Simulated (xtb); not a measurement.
xtb input:

```bash
xtb mol.xyz --gfnff --opt tight --chrg 0 --uhf 0
```
mol.xyz:
```
3

Li    -0.00000000    -0.00000000    -2.05571537
C     -0.00000000    -0.00000000    -0.15006635
N      0.00000000     0.00000000     1.00964918
```

What final total energy does it print?

-0.60926 Eh (GFN-FF).
